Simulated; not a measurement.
A nudged elastic band was laid between two geometries of Cl3FHf + H3P (9 atoms, charge 0, multiplicity 1).

Level of theory: RKS PBE0-D4/def2-SVP.

```
movable images  : 7
climbing image  : yes
spring          : 5.0 eV/Å²
optimiser       : quadratic models (default)
start path      : through a guess of the saddle point
force threshold : 0.03 eV/Å
iteration limit : 60
end points      : relaxed
```

First end point:

```xyz
9
Properties=species:S:1:pos:R:3
Hf 0.275 -0.151 -0.111
F 0.351 0.281 1.730
Cl 2.458 -0.113 -0.917
Cl -0.958 1.443 -1.292
Cl -0.573 -2.305 -0.428
P -3.471 -0.101 1.832
H -3.197 0.659 0.654
H -2.921 -1.303 1.292
H -2.251 0.278 2.471
```

Last end point:

```xyz
9
Properties=species:S:1:pos:R:3
Hf -0.462 -0.162 -0.152
F -0.206 1.318 1.699
Cl 1.541 -1.068 0.655
Cl -0.549 1.833 -1.375
Cl -1.129 -1.742 -1.726
P -2.467 -0.410 1.553
H -3.569 -0.349 0.659
H -2.434 -1.816 1.757
H -1.013 1.084 2.162
```

Task: Which bonds break or form, and what moves?

Result: Bonds broken: P6–H9. Bonds formed: Hf1–P6, F2–H9. Cl3FHf + H3P becomes Cl3FH3HfP.

Task: What energy profile does the band end with?

Result: It converged. The highest image is number 6 of 0 to 8, 33.8 kcal/mol above the first end and 2.1 kcal/mol above the last; the last end lies 31.7 kcal/mol above the first. A vibrational analysis at the climbing image gives one clearly imaginary mode, 573i cm⁻¹: a first-order saddle point. The orbitals stay closed-shell, which can raise the energy where a bond breaks towards radicals; this wasn't checked here.

```json
{"image": "0", "path coordinate (Å)": "0.00", "energy (kcal/mol)": "0.0", "P6–H9 (Å)": "1.43", "Hf1–P6 (Å)": "4.22", "F2–H9 (Å)": "2.71"}
{"image": "1", "path coordinate (Å)": "0.93", "energy (kcal/mol)": "0.5", "P6–H9 (Å)": "1.43", "Hf1–P6 (Å)": "4.40", "F2–H9 (Å)": "2.72"}
{"image": "2", "path coordinate (Å)": "1.87", "energy (kcal/mol)": "1.2", "P6–H9 (Å)": "1.43", "Hf1–P6 (Å)": "4.63", "F2–H9 (Å)": "2.67"}
{"image": "3", "path coordinate (Å)": "2.80", "energy (kcal/mol)": "1.8", "P6–H9 (Å)": "1.43", "Hf1–P6 (Å)": "4.56", "F2–H9 (Å)": "2.46"}
{"image": "4", "path coordinate (Å)": "3.74", "energy (kcal/mol)": "7.1", "P6–H9 (Å)": "1.43", "Hf1–P6 (Å)": "3.98", "F2–H9 (Å)": "2.04"}
{"image": "5", "path coordinate (Å)": "4.67", "energy (kcal/mol)": "23.7", "P6–H9 (Å)": "1.45", "Hf1–P6 (Å)": "3.29", "F2–H9 (Å)": "1.67"}
{"image": "6", "path coordinate (Å)": "5.60", "energy (kcal/mol)": "33.8", "P6–H9 (Å)": "1.73", "Hf1–P6 (Å)": "2.69", "F2–H9 (Å)": "1.12"}
{"image": "7", "path coordinate (Å)": "5.99", "energy (kcal/mol)": "32.3", "P6–H9 (Å)": "1.97", "Hf1–P6 (Å)": "2.67", "F2–H9 (Å)": "0.99"}
{"image": "8", "path coordinate (Å)": "6.39", "energy (kcal/mol)": "31.7", "P6–H9 (Å)": "2.17", "Hf1–P6 (Å)": "2.64", "F2–H9 (Å)": "0.96"}
```

Task: What is the geometry of the highest image?

Result: 
```xyz
9
Properties=species:S:1:pos:R:3
Hf -0.337 -0.102 -0.182
F -0.324 1.226 1.571
Cl 1.738 -0.961 0.471
Cl -0.405 1.761 -1.593
Cl -1.097 -1.788 -1.612
P -2.396 -0.405 1.527
H -3.666 -0.165 0.956
H -2.532 -1.697 2.081
H -1.269 0.819 2.013
```

Task: What are the harmonic wavenumbers there?

Result: 573i, 36, 78, 96, 103, 114, 126, 160, 258, 344, 379, 381, 383, 444, 464, 849, 1035, 1088, 1423, 2498, 2525 cm⁻¹.

Time of the run: 5.8 min on 4 threads of Intel(R) Xeon(R) 6975P-C (Granite Rapids), on a shared host, peak memory 0.44 GiB.
